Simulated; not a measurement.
Coupled-cluster diagnostics for HgS2 (the lowest singlet isomer of a short search).

Geometry of the singlet (PBE0-D4/def2-TZVP):

Cartesian coordinates in Å:
```
Hg 0.000 0.000 0.000
S -1.492 0.602 -1.539
S 1.492 -0.602 1.539
```

In the def2 sets Hg takes a core potential; there is no spin–orbit coupling. Correlated methods freeze 10 core orbitals; core or outer-core shells of Hg are correlated, in sets that lack core-valence functions. The structure comes from a short search, and lower isomers may exist.

Geometry of the charge 0 triplet (PBE0-D4/def2-TZVP):

```xyz
3

Hg    0.000    0.000    0.000
S    -0.605   -0.227   -2.193
S     0.605    0.227    2.193
```

Geometry of the charge 0 quintet (PBE0-D4/def2-TZVP):

Cartesian coordinates in Å:
```
Hg 1.423 0.315 0.238
S -0.502 0.005 -1.582
S -0.920 -0.320 1.344
```

(1) Estimate the CCSD(T) correlation energy, the shares of MP2 and (T), T1 and the reference's ⟨S²⟩ for: charge 0, singlet, own geometry in def2-TZVPP; charge 0, triplet, own geometry in def2-TZVPP; charge 0, quintet, own geometry in def2-TZVPP; charge 1, doublet, vertical in def2-TZVPP; and the rough time on 2 threads of Arm Neoverse V2 on a shared host.

Results:

(1) 
```tsv
state	basis	correlation (eV)	MP2 share (%)	(T) share (%)	T1	⟨S²⟩ (pure)	wall time	remarks
charge 0, singlet, own geometry	def2-TZVPP	-29.741	98.2	6.5	0.028	0.00 (0.00)	81 s	flagged by the program, large T1, restricted SCF unstable
charge 0, triplet, own geometry	def2-TZVPP	-26.270	96.9	3.9	0.019	2.03 (2.00)	2.1 min	–
charge 0, quintet, own geometry	def2-TZVPP	-25.918	96.2	3.9	0.028	6.09 (6.00)	50 s	–
charge 1, doublet, vertical	def2-TZVPP	-25.467	96.5	4.0	0.031	1.77 (0.75)	2.6 min	spin-contaminated
```
Customary marks for T1 are 0.02 (closed shells), 0.045 (open shells) and about 0.05 (3d metals). T1 exceeds 0.02 in 3 of 4 rows and 0.045 in 0; the higher it lies, the less the single-reference result can be trusted.
